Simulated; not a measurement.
Q: Isoelectronic series with 14 electrons, all held in the configuration [Ne] 3s2 3p2, which need not be the ground one along the series. All-electron calculation, scalar-relativistic Kohn-Sham, r2SCAN, spin-polarised, spherical densities, finite nucleus; open shells are filled with parallel spins first (spin-orbit coupling, left out, can overturn this in heavy ions); meta-GGA in the generalised Kohn-Sham scheme; Fermi nuclear charge, rms radius of each element as measured or else 0.836 A^(1/3) + 0.57 fm. Program: a radial shooting solver on a logarithmic mesh with Libxc functionals. Total energies (hartree) and mean radii <r> (bohr) (* marks an orbital that is empty in some or all of the ions):

ion     E (hartree)   3d up*  3p down*   3p up  3s down    3s up  2p down
Mo28+   -3485.43875   0.3237    0.3645  0.3634   0.3752   0.3738   0.1317
Sn36+   -5095.68388   0.2583    0.2929  0.2922   0.3021   0.3013   0.1077
Ce44+    -7043.3757   0.2148    0.2442  0.2437   0.2515   0.2509  0.09078
Dy52+    -9351.4716   0.1836    0.2087  0.2084   0.2141   0.2137  0.07817
W60+    -12050.0611   0.1602    0.1817  0.1815   0.1851   0.1849  0.06837
Pb68+   -15178.6210   0.1419    0.1604  0.1602   0.1618   0.1617  0.06053
Th76+   -18789.4636   0.1272    0.1431  0.1430   0.1425   0.1424  0.05408
Cf84+   -22956.0231   0.1150    0.1287  0.1286   0.1261   0.1260  0.04867
Fl100+  -33407.7636  0.09624    0.1061  0.1061  0.09889  0.09891  0.04006

Estimate the row of Sg92+.

A: E (hartree) -27779.3956; 3d up* 0.1049; 3p down* 0.1165; 3p up 0.1165; 3s down 0.1117; 3s up 0.1117; 2p down 0.04405.

Timing: 10 timed runs behind this took 0.1 to 0.12 s of wall time each (median 0.11 s), on one thread (processor not recorded).
